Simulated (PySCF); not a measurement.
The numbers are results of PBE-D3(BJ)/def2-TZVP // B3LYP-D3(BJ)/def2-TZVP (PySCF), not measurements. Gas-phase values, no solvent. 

Reference species (SMILES): `C=C[N+][SiH3]` (charge +1, multiplicity 3).

```yaml
highest_occupied_spin_orbital: -11.89 eV
```

Changed species: `B[N+][SiH3]` (X = boryl, multiplicity 3; the reference has X = vinyl, multiplicity 3).

Question: Predict the effect on the highest occupied spin orbital.

Answer: the highest occupied spin orbital falls by 1.05 eV, to -12.94 eV.
